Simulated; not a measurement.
Results of a calculation; reference values are marked as such.
Fe21+, configuration [He] 2s2 2p1. Level of theory: Dirac Kohn-Sham, relativistic LDA (MacDonald-Vosko exchange, VWN5 correlation), spin-unpolarised, spherical densities, finite nucleus; open shells fill j = l - 1/2 first; Fermi nuclear charge, rms radius 3.7377 fm (a radial shooting solver on a logarithmic mesh with Libxc functionals).

Normalised radial functions P(r) = r R(r) (large component), r in bohr:

r	2p1/2
0.004173	0.0132
0.005566	0.0218
0.007423	0.0362
0.009981	0.0609
0.01331	0.1008
0.01775	0.1654
0.02368	0.2677
0.03158	0.4240
0.04212	0.6517
0.05618	0.9617
0.07494	1.3433
0.09995	1.7440
0.1333	2.0553
0.1778	2.1305
0.239	1.8503
0.3188	1.2812
0.4252	0.6552
0.5672	0.2238
0.7564	0.0447

2p1/2: eigenvalue -1741.1 eV, 0 radial nodes, <r> = 0.209 bohr, 90 % of the charge inside 0.337 bohr.

Cost: the calculation behind this took 0.03 s on one thread (processor not recorded).
